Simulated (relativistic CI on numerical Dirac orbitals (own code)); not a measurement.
# Inner-shell lines of No LXXXI

Calculated at this level of theory: Dirac-Coulomb-Breit CI, separate exchange-only KLI orbitals for each configuration, model QED, unscaled Slater integrals (own radial code, finite nucleus).

Configurations in the expansion (outside the closed core 1s2 2p6 3s2 3p6): 2s²3d⁴, 2s3d⁴4p. Levels of other configurations are missing.

The table holds the strongest lines. The upper levels have an inner-shell vacancy. Auger decay, open to those above the ionisation limit, is not computed, and radiative decays to configurations outside the model are missing too. Absolute energies can be off by a few tenths of a per cent, so close lines can change order. LS names give the leading component, which can be well under half, for lower levels too. Brackets number the levels in order of energy.

```tsv
E (eV)	Upper	Lower	A (s⁻¹)	gA (s⁻¹)
29012.9	2s3d⁴4p ³G°5 [39]	2s²3d⁴ ¹G4 [3]	6.47e+14	7.12e+15
29020.0	2s3d⁴4p ⁵I°6 [59]	2s²3d⁴ ³H5 [10]	5.59e+14	7.27e+15
29020.5	2s3d⁴4p ⁵F°5 [57]	2s²3d⁴ ³H4 [8]	5.40e+14	5.94e+15
29020.9	2s3d⁴4p ³I°7 [63]	2s²3d⁴ ¹I6 [11]	6.47e+14	9.71e+15
29023.7	2s3d⁴4p ³G°5 [93]	2s²3d⁴ ³F4 [17]	6.43e+14	7.07e+15
29024.3	2s3d⁴4p ³H°5 [71]	2s²3d⁴ ³G4 [14]	4.89e+14	5.38e+15
29028.1	2s3d⁴4p ³H°6 [66]	2s²3d⁴ ¹I6 [11]	3.50e+14	4.56e+15
29031.1	2s3d⁴4p ³H°6 [131]	2s²3d⁴ ³G5 [23]	4.70e+14	6.10e+15
29032.9	2s3d⁴4p ³I°7 [132]	2s²3d⁴ ³H6 [22]	6.48e+14	9.73e+15
29033.3	2s3d⁴4p ⁵F°5 [124]	2s²3d⁴ ⁵D4 [20]	5.79e+14	6.37e+15
29038.8	2s3d⁴4p ³G°5 [166]	2s²3d⁴ ¹G4 [28]	6.41e+14	7.05e+15
29040.4	2s3d⁴4p ³F°4 [154]	2s²3d⁴ ³D3 [26]	5.78e+14	5.20e+15
29048.6	2s3d⁴4p ³G°5 [255]	2s²3d⁴ ³F4 [32]	6.51e+14	7.17e+15
29052.7	2s3d⁴4p ¹H°5 [85]	2s²3d⁴ ¹I6 [11]	4.93e+14	5.42e+15
29054.6	2s3d⁴4p ³D°3 [270]	2s²3d⁴ ³P2 [33]	6.48e+14	4.54e+15
29064.6	2s3d⁴4p ³F°4 [159]	2s²3d⁴ ³G5 [23]	5.61e+14	5.05e+15
29073.6	2s3d⁴4p ³D°3 [271]	2s²3d⁴ ³F4 [32]	6.56e+14	4.60e+15
29690.9	2s3d⁴4p ³I°7 [231]	2s²3d⁴ ¹I6 [11]	4.24e+14	6.36e+15
29692.9	2s3d⁴4p ³G°5 [274]	2s²3d⁴ ³F4 [17]	4.24e+14	4.67e+15
29703.9	2s3d⁴4p ³I°7 [326]	2s²3d⁴ ³H6 [22]	4.17e+14	6.25e+15
```

Timing: the calculation behind this needed 0.97 s (wall time) on one thread (processor not recorded).
